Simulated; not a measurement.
Relaxation of [Na(OH)]+ (intended: bonds Na1–O2, O2–H3; every atom displaced at random, sigma 0.10 A). Method: frozen-core CCSD(T)/def2-TZVP, unrestricted.

Input:
```yaml
crystal:
  periodic: [false, false, false]
  atoms:
    - { symbol: Na, position_ang: [-1.1442, -0.9041, -0.8952] }
    - { symbol: O, position_ang: [0.2817, 0.0061, 0.1456] }
    - { symbol: H, position_ang: [0.8625, 0.898, 0.7495] }
basis:
  gaussian: { orbitals: def2-TZVP }
correlation:
  method: ccsd_t
scf:
  omitted_lower_state_checks: [cluster_reference, increment]
total_charge: 1
magnetization:
  spin_polarized: true
  initial_magnetization: 1
relax:
  f_tol: 0.004
  max_steps: 150
  escape_saddle: false
```

Output:

```
[...]
perturbative tasks: 14688 of 16320
perturbative tasks: 15504 of 16320
perturbative correction -0.18294358 eV, -0.0067230524 hartree
the calculation of the forces begins
densities: 0.54 GiB planned
relax step   9: F+E_penalty+E_count = -6462.70985432 eV  Δ(F+E_penalty+E_count) = -5.775e-6 eV  max|allowed force component| = 2.996e-2 eV/Å  Δτ_max = 0.0039 Å  (52 SCF iters, accepted)
these checks for a lower state are left out or cut short: starts, cluster_reference, orbital_swaps, neighbouring_geometries, increment
integrals: 0.06 GiB planned
583 factors; integrals over basis functions are off by at most 2.9e-4 eV
mean field: 0.12 GiB planned
mean field -6452.35104678 eV, -237.1195274086 hartree, gradient 2.4e-6 eV, S^2 0.756591; 0 other end points of the search recorded, 0 dependent functions left out
2 core orbitals not correlated
reference -6452.35104678 eV, -237.1195274086 hartree; 8, 7 occupied and 59, 60 virtual orbitals, 583 factors
densities: 0.41 GiB planned
second order -9.66004806 eV of doubles, -0.00000000 eV of singles
coupled cluster: 0.31 GiB planned
cycle   1  -10.00910282 eV  change   -3.5e-1 eV  update   4.0e-2  0.15 s
cycle   2  -10.15197792 eV  change   -1.4e-1 eV  update   1.1e-2  0.13 s
cycle   3  -10.17621455 eV  change   -2.4e-2 eV  update   5.1e-3  0.14 s
cycle   4  -10.17491997 eV  change    1.3e-3 eV  update   1.9e-3  0.14 s
cycle   5  -10.17534771 eV  change   -4.3e-4 eV  update   7.9e-4  0.14 s
cycle   6  -10.17577172 eV  change   -4.2e-4 eV  update   2.7e-4  0.14 s
cycle   7  -10.17580999 eV  change   -3.8e-5 eV  update   9.2e-5  0.14 s
cycle   8  -10.17579740 eV  change    1.3e-5 eV  update   3.4e-5  0.13 s
cycle   9  -10.17579287 eV  change    4.5e-6 eV  update   1.2e-5  0.14 s
cycle  10  -10.17578916 eV  change    3.7e-6 eV  update   4.9e-6  0.14 s
cycle  11  -10.17579203 eV  change   -2.9e-6 eV  update   2.0e-6  0.14 s
cycle  12  -10.17579253 eV  change   -5.0e-7 eV  update   7.1e-7  0.14 s
cycle  13  -10.17579284 eV  change   -3.1e-7 eV  update   2.9e-7  0.14 s
cycle  14  -10.17579289 eV  change   -4.7e-8 eV  update   1.0e-7  0.14 s
cycle  15  -10.17579292 eV  change   -3.7e-8 eV  update   4.5e-8  0.14 s
cycle  16  -10.17579292 eV  change   -2.3e-9 eV  update   2.2e-8  0.14 s
cycle  17  -10.17579293 eV  change   -5.7e-9 eV  update   1.3e-8  0.14 s
cycle  18  -10.17579293 eV  change    3.2e-9 eV  update   8.8e-9  0.14 s
cycle  19  -10.17579294 eV  change   -1.2e-8 eV  update   6.8e-9  0.14 s
cycle  20  -10.17579294 eV  change  -6.8e-10 eV  update   5.3e-9  0.14 s
cycle  21  -10.17579294 eV  change    3.4e-9 eV  update   4.1e-9  0.14 s
cycle  22  -10.17579294 eV  change   -3.4e-9 eV  update   4.1e-9  0.14 s
cycle  23  -10.17579294 eV  change   -1.1e-9 eV  update   3.6e-9  0.14 s
cycle  24  -10.17579294 eV  change   -1.2e-9 eV  update   3.7e-9  0.14 s
cycle  25  -10.17579294 eV  change    2.1e-9 eV  update   3.3e-9  0.14 s
cycle  26  -10.17579294 eV  change  -3.4e-10 eV  update   3.1e-9  0.14 s
coupled cluster: 0.36 GiB planned
cycle   1  -10.17579278 eV  update   4.5e-8  0.17 s
cycle   2  -10.17579281 eV  change   -2.0e-8 eV  update   1.1e-8  0.17 s
cycle   3  -10.17579281 eV  change   -4.7e-9 eV  update   3.6e-9  0.17 s
cycle   4  -10.17579281 eV  change   -2.7e-9 eV  update   1.7e-9  0.16 s
perturbative tasks: 0 of 16320
perturbative tasks: 816 of 16320
perturbative tasks: 1632 of 16320
perturbative tasks: 2448 of 16320
perturbative tasks: 3264 of 16320
perturbative tasks: 4080 of 16320
perturbative tasks: 4896 of 16320
perturbative tasks: 5712 of 16320
perturbative tasks: 6528 of 16320
perturbative tasks: 7344 of 16320
perturbative tasks: 8160 of 16320
perturbative tasks: 8976 of 16320
perturbative tasks: 9792 of 16320
perturbative tasks: 10608 of 16320
perturbative tasks: 11424 of 16320
perturbative tasks: 12240 of 16320
perturbative tasks: 13056 of 16320
perturbative tasks: 13872 of 16320
perturbative tasks: 14688 of 16320
perturbative tasks: 15504 of 16320
perturbative correction -0.18303644 eV, -0.0067264652 hartree
the calculation of the forces begins
densities: 0.54 GiB planned
relax step  10: F+E_penalty+E_count = -6462.70987603 eV  Δ(F+E_penalty+E_count) = -2.172e-5 eV  max|allowed force component| = 1.673e-4 eV/Å  Δτ_max = 0.0011 Å  (49 SCF iters, accepted)
these checks for a lower state are left out or cut short: cluster_reference, increment
integrals: 0.06 GiB planned
583 factors; integrals over basis functions are off by at most 2.9e-4 eV
mean field: 0.12 GiB planned
mean field evaluation 160: about -6452.3510 eV, gradient 2.5e-6 eV
mean field evaluation 192: about -6452.3510 eV, gradient 3.0e-4 eV
mean field evaluation 224: about -6452.3510 eV, gradient 1.1e-3 eV
mean field -6452.35104678 eV, -237.1195274086 hartree, gradient 2.4e-6 eV, S^2 0.756591; 5 other end points of the search recorded, 0 dependent functions left out
2 core orbitals not correlated
reference -6452.35104678 eV, -237.1195274086 hartree; 8, 7 occupied and 59, 60 virtual orbitals, 583 factors
densities: 0.41 GiB planned
second order -9.66004806 eV of doubles, -0.00000000 eV of singles
coupled cluster: 0.31 GiB planned
cycle   1  -10.00910282 eV  change   -3.5e-1 eV  update   4.0e-2  0.14 s
cycle   2  -10.15197792 eV  change   -1.4e-1 eV  update   1.1e-2  0.13 s
cycle   3  -10.17621455 eV  change   -2.4e-2 eV  update   5.1e-3  0.13 s
cycle   4  -10.17491997 eV  change    1.3e-3 eV  update   1.9e-3  0.13 s
cycle   5  -10.17534771 eV  change   -4.3e-4 eV  update   7.9e-4  0.14 s
cycle   6  -10.17577172 eV  change   -4.2e-4 eV  update   2.7e-4  0.14 s
cycle   7  -10.17580999 eV  change   -3.8e-5 eV  update   9.2e-5  0.14 s
cycle   8  -10.17579740 eV  change    1.3e-5 eV  update   3.4e-5  0.13 s
cycle   9  -10.17579287 eV  change    4.5e-6 eV  update   1.2e-5  0.13 s
cycle  10  -10.17578916 eV  change    3.7e-6 eV  update   4.9e-6  0.14 s
cycle  11  -10.17579203 eV  change   -2.9e-6 eV  update   2.0e-6  0.14 s
cycle  12  -10.17579253 eV  change   -5.0e-7 eV  update   7.1e-7  0.13 s
cycle  13  -10.17579284 eV  change   -3.1e-7 eV  update   2.9e-7  0.14 s
cycle  14  -10.17579288 eV  change   -3.5e-8 eV  update   1.0e-7  0.14 s
cycle  15  -10.17579295 eV  change   -6.8e-8 eV  update   4.5e-8  0.14 s
cycle  16  -10.17579292 eV  change    2.1e-8 eV  update   2.1e-8  0.14 s
cycle  17  -10.17579293 eV  change   -2.7e-9 eV  update   1.2e-8  0.14 s
cycle  18  -10.17579294 eV  change   -1.2e-8 eV  update   8.5e-9  0.14 s
cycle  19  -10.17579293 eV  change    5.1e-9 eV  update   6.5e-9  0.14 s
cycle  20  -10.17579294 eV  change   -9.2e-9 eV  update   5.7e-9  0.14 s
cycle  21  -10.17579295 eV  change   -4.6e-9 eV  update   4.3e-9  0.14 s
cycle  22  -10.17579295 eV  change    1.4e-9 eV  update   3.9e-9  0.14 s
cycle  23  -10.17579294 eV  change    1.9e-9 eV  update   4.1e-9  0.14 s
cycle  24  -10.17579295 eV  change   -1.0e-9 eV  update   3.1e-9  0.14 s
cycle  25  -10.17579294 eV  change   9.6e-10 eV  update   3.9e-9  0.14 s
cycle  26  -10.17579294 eV  change   1.1e-10 eV  update   3.4e-9  0.14 s
cycle  27  -10.17579294 eV  change   8.7e-10 eV  update   3.7e-9  0.14 s
coupled cluster: 0.36 GiB planned
cycle   1  -10.17579279 eV  update   4.5e-8  0.16 s
cycle   2  -10.17579281 eV  change   -2.0e-8 eV  update   1.1e-8  0.16 s
cycle   3  -10.17579281 eV  change   -4.4e-9 eV  update   3.5e-9  0.16 s
cycle   4  -10.17579281 eV  change   -2.6e-9 eV  update   1.6e-9  0.16 s
perturbative tasks: 0 of 16320
perturbative tasks: 816 of 16320
perturbative tasks: 1632 of 16320
perturbative tasks: 2448 of 16320
perturbative tasks: 3264 of 16320
perturbative tasks: 4080 of 16320
perturbative tasks: 4896 of 16320
perturbative tasks: 5712 of 16320
perturbative tasks: 6528 of 16320
perturbative tasks: 7344 of 16320
perturbative tasks: 8160 of 16320
perturbative tasks: 8976 of 16320
perturbative tasks: 9792 of 16320
perturbative tasks: 10608 of 16320
perturbative tasks: 11424 of 16320
perturbative tasks: 12240 of 16320
perturbative tasks: 13056 of 16320
perturbative tasks: 13872 of 16320
perturbative tasks: 14688 of 16320
perturbative tasks: 15504 of 16320
perturbative correction -0.18303644 eV, -0.0067264652 hartree
the calculation of the forces begins
densities: 0.54 GiB planned
Total energy: -6462.70987603 eV, -237.5002073622 hartree
Atom 0 at    -1.198748    -1.005029    -0.957844 Å, force    -0.000078    -0.000031    -0.000051 eV/Å
Atom 1 at     0.279949     0.235425     0.223896 Å, force    -0.000026    -0.000136    -0.000060 eV/Å
Atom 2 at     0.918799     0.769604     0.733848 Å, force     0.000104     0.000167     0.000111 eV/Å
Dipole moment:    -0.350284    -0.294490    -0.280161 e Å
Checks for a lower state left out: cluster_reference, increment
```

Vibrations at the relaxed geometry, end of the output:

```
perturbative tasks: 4896 of 16320
perturbative tasks: 5712 of 16320
perturbative tasks: 6528 of 16320
perturbative tasks: 7344 of 16320
perturbative tasks: 8160 of 16320
perturbative tasks: 8976 of 16320
perturbative tasks: 9792 of 16320
perturbative tasks: 10608 of 16320
perturbative tasks: 11424 of 16320
perturbative tasks: 12240 of 16320
perturbative tasks: 13056 of 16320
perturbative tasks: 13872 of 16320
perturbative tasks: 14688 of 16320
perturbative tasks: 15504 of 16320
perturbative correction -0.18313622 eV, -0.0067301321 hartree
the calculation of the forces begins
densities: 0.54 GiB planned
Total energy: -6462.70987573 eV, -237.5002073511 hartree
Atom 0 at    -1.198748    -1.005029    -0.957844 Å, force    -0.000078    -0.000031    -0.000050 eV/Å
Atom 1 at     0.279949     0.235425     0.223895 Å, force    -0.000024    -0.000135    -0.000059 eV/Å
Atom 2 at     0.918799     0.769604     0.733848 Å, force     0.000102     0.000166     0.000109 eV/Å
Dipole moment:    -0.350284    -0.294490    -0.280161 e Å
Vibrations: 118.58 118.88 259.28 3714.80 cm⁻¹, zero-point energy 0.261081 eV
Checks for a lower state left out: cluster_reference, increment
```

Outcome: the intended bonds are there; minimum. Frozen core orbitals: 2, fewer than the noble-gas cores hold. <S²> of the reference = 0.76. Bonds are judged by distance (1.2 times the sum of covalent radii, 1.32 for bridging hydrogen, 1.5 where pieces are held stiffly; atoms across a flat four-ring of two O, N, S or halogen bridges, and doubly bridged s-block atoms, are not joined).
